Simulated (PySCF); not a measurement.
NMR data simulated for an unnamed compound:

$^{1}$H NMR (500 MHz, computed): δ 5.32 (m, 1H), 5.26 (m, 1H), 5.02 (m, 1H), 0.44 (m, 3H), 0.24 (m, 3H).

$^{13}$C{$^{1}$H} NMR (computed): δ 1.0 (CH3), 0.6 (CH3).

One conformer, no solvent, non-relativistic Hamiltonian, fast rotation and ring inversion assumed for equivalent nuclei. Shielding tensors at PBE0/pcSseg-1 (GIAO); geometry from GFN2-xTB; PySCF 2.14.0 with density-fitted response routines.

References, each an isolated molecule treated in the same way: $^{1}$H (σref 31.72), $^{13}$C (σref 186.93) vs TMS.

Which of these does the molecule contain: a Si–H bond, an N-methyl group, an NH or NH2 group, a non-aromatic C=C double bond, a Si–CH3 group?

Answers


- A Si–H bond: yes (δH 5.32 (m), 5.26 (m)).
- An N-methyl group: no.
- An NH or NH2 group: no.
- A non-aromatic C=C double bond: no.
- A Si–CH3 group: yes (δC 0.6; δH 0.44 (m)).

The data belong to `C[SiH2]O[Si@@H](C)F`, C₂H₉FOSi₂; they needn't prove each group on their own.

Carbon signals by region: 2 below 50 ppm.

Splittings by $^{19}$F in the carbon and heteronuclear signals aren't shown, as no couplings were computed. Shifts are as computed. Against solution values, carbons near 30 ppm lie about +3 ppm off and those near 130 ppm about +5 ppm. Of 1211 compounds with measured shifts, 218 miss one by over three times the rms of a fit or turn the order of signals round; such compounds aren't used in these exercises. Multiplicities follow the n + 1 count of equivalent neighbours, as no J values were calculated; m marks all less simple cases, F and P coupling included.

Time and hardware: the PBE0/pcSseg-1 NMR shielding run behind this (15 atoms in its input) took 28 s on one thread of Arm Neoverse V2, with a peak memory of 0.73 GiB. The host was shared, so the time is rough.
